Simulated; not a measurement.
Values are calculated unless marked as measured or tabulated.
All-electron atom: Au+ in [Kr] 4d10 4f14 5s2 5p5.5 5d10 6d0.5 (fractional occupations, a model configuration). Level of theory: Dirac Kohn-Sham, LDA (Slater exchange, Perdew-Wang correlation), spin-unpolarised, spherical densities, finite nucleus; open shells are shared between the two j in proportion to 2j + 1; Fermi nuclear charge, rms radius 5.4371 fm (a radial shooting solver on a logarithmic mesh with Libxc functionals).

Unscreened Slater integrals over Kohn-Sham orbitals (hartree). Large and small components are both included. Empty in this configuration: 6s1/2.

integral             value
F0(6d5/2,6d5/2)    0.13513
F2(6d5/2,6d5/2)   0.073012
F4(6d5/2,6d5/2)   0.048562
F0(6d5/2,6d3/2)    0.13641
F2(6d5/2,6d3/2)   0.073532
G2(6d5/2,6d3/2)   0.073488
G4(6d5/2,6d3/2)   0.048819
F0(6d5/2,5d5/2)    0.17452
F2(6d5/2,5d5/2)   0.023617
F4(6d5/2,5d5/2)  0.0086763
G0(6d5/2,5d5/2)  0.0054185
G2(6d5/2,5d5/2)  0.0062560
G4(6d5/2,5d5/2)  0.0048947
F0(6d5/2,5d3/2)    0.17485
F2(6d5/2,5d3/2)   0.022566
G2(6d5/2,5d3/2)  0.0062398
G4(6d5/2,5d3/2)  0.0048320
F0(6d5/2,6s1/2)    0.16963
G2(6d5/2,6s1/2)   0.014251
F0(6d3/2,6d3/2)    0.13775
F2(6d3/2,6d3/2)   0.074148
F0(6d3/2,5d5/2)    0.17780
F2(6d3/2,5d5/2)   0.024540
G2(6d3/2,5d5/2)  0.0060814
G4(6d3/2,5d5/2)  0.0048105
F0(6d3/2,5d3/2)    0.17813
F2(6d3/2,5d3/2)   0.023398
G0(6d3/2,5d3/2)  0.0051604
G2(6d3/2,5d3/2)  0.0059812
F0(6d3/2,6s1/2)    0.17294
G2(6d3/2,6s1/2)   0.016683
F0(5d5/2,5d5/2)    0.58526
F2(5d5/2,5d5/2)    0.29954
F4(5d5/2,5d5/2)    0.19703
F0(5d5/2,5d3/2)    0.59670
F2(5d5/2,5d3/2)    0.30545
G2(5d5/2,5d3/2)    0.30500
G4(5d5/2,5d3/2)    0.20084
F0(5d5/2,6s1/2)    0.41935
G2(5d5/2,6s1/2)    0.10705
F0(5d3/2,5d3/2)    0.60889
F2(5d3/2,5d3/2)    0.31237
F0(5d3/2,6s1/2)    0.42281
G2(5d3/2,6s1/2)   0.098303
F0(6s1/2,6s1/2)    0.35734

The run behind this took 0.24 s of wall time on one thread (processor not recorded).
